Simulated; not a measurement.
Reactions of AlH₅SSi (`[AlH2][SiH2]S`).

Computed with an electronic-structure code on PBE0-D4/def2-TZVP structures; ΔE is electronic, products minus reactants. CCSD(T)/CBS adds triple-zeta CCSD(T) − MP2 to the extrapolated MP2 energy (def2 sets, frozen cores). This one scheme is used for every species. DFT in def2-TZVPP. def2 core potentials past Kr. For Ge, Te outer-core shells are correlated without core-valence functions, which leaves a few kJ/mol of doubt a bond. Scalar relativity is left out up to krypton. One conformer a species, not always the lowest. Close contacts that the SMILES don't draw, and that count in the energies: Al···Te 2.86 Å in `O=C[Te][SiH2][AlH2]`; O···B 1.68 Å in `BCO`.

```json
{"reaction": "`[AlH2][SiH2]S` + `C1=C[SiH2]C1` → `[AlH2][C]1=C[SiH2]C1` + `[SiH3]S`", "PBE0-D4 (eV)": "0.08", "HF/CBS(def2) (eV)": "-0.06", "CCSD/CBS(def2) (eV)": "-0.02", "B2PLYP (eV)": "-0.06"}
{"reaction": "`[AlH2][SiH2]S` + PH₃ → `[AlH2][SiH2]P` + H₂S", "PBE0-D4 (eV)": "0.30", "HF/CBS(def2) (eV)": "0.43", "CCSD/CBS(def2) (eV)": "0.35", "B2PLYP (eV)": "0.36"}
{"reaction": "`[AlH2][SiH2]S` + CH₃NH₂ → `CN[SiH2][AlH2]` + H₂S", "PBE0-D4 (eV)": "0.31", "HF/CBS(def2) (eV)": "0.23", "CCSD/CBS(def2) (eV)": "0.26", "B2PLYP (eV)": "0.25"}
{"reaction": "`[AlH2][SiH2]S` + ethylmethylamine → `CC[N](C)[AlH2]` + `[SiH3]S`", "PBE0-D4 (eV)": "-0.80", "HF/CBS(def2) (eV)": "-0.86", "CCSD/CBS(def2) (eV)": "-0.91", "B2PLYP (eV)": "-0.96"}
{"reaction": "`[AlH2][SiH2]S` + `C#C[SiH2][GeH3]` → `C#[C][AlH2]` + `S[SiH2][SiH2][GeH3]`", "PBE0-D4 (eV)": "-0.35", "HF/CBS(def2) (eV)": "-0.30", "CCSD/CBS(def2) (eV)": "-0.36", "B2PLYP (eV)": "-0.35"}
{"reaction": "`[AlH2][SiH2]S` + `O=C[TeH]` → `O=C[Te][SiH2][AlH2]` + H₂S", "PBE0-D4 (eV)": "-0.39", "HF/CBS(def2) (eV)": "0.07", "CCSD/CBS(def2) (eV)": "-0.31", "B2PLYP (eV)": "-0.24"}
{"reaction": "`[AlH2][SiH2]S` + `BCO` → `BCO[SiH2][AlH2]` + H₂S", "PBE0-D4 (eV)": "-0.04", "HF/CBS(def2) (eV)": "-0.57", "CCSD/CBS(def2) (eV)": "-0.22", "B2PLYP (eV)": "-0.19"}
{"reaction": "`[AlH2][SiH2]S` → `[AlH3]` + `[SiH]S`", "PBE0-D4 (eV)": "1.89", "HF/CBS(def2) (eV)": "1.59", "CCSD/CBS(def2) (eV)": "1.73", "B2PLYP (eV)": "1.62"}
{"reaction": "`[AlH2][SiH2]S` + `C[SiH2]N` → `C[SiH2][NH][AlH2]` + `[SiH3]S`", "PBE0-D4 (eV)": "-0.97", "HF/CBS(def2) (eV)": "-1.20", "CCSD/CBS(def2) (eV)": "-1.12", "B2PLYP (eV)": "-1.16"}
{"reaction": "`[AlH2][SiH2]S` → `[AlH2][S][SiH3]`", "PBE0-D4 (eV)": "-1.20", "HF/CBS(def2) (eV)": "-1.35", "CCSD/CBS(def2) (eV)": "-1.29", "B2PLYP (eV)": "-1.30"}
```

Task: Give the CCSD(T)/CBS values in the same order. (Best estimate.)

Result: The calculation gave: -0.03, 0.34, 0.26, -0.93, -0.38, -0.39, -0.15, 1.74, -1.12, -1.30 eV.

Largest T1 diagnostic: 0.016, for `[SiH]S`.

Wall times of runs on species here (3 to 15 atoms): PBE0-D4/def2-TZVPP single point (23 runs), 0.25 to 4.8 s each; PBE0-D4/def2-TZVP relaxation (23 runs), 0.6 to 63 s each; CCSD(T)/def2-TZVPP single point (23 runs), 0.3 s to 8.3 min each; PBE0-D4/def2-TZVP vibrational analysis (18 runs), 2.9 s to 3.6 min each. They ran on 2 to 4 threads of various Arm Neoverse and Intel Xeon processors (where recorded). Some hosts were shared with other jobs. The program was a development build.
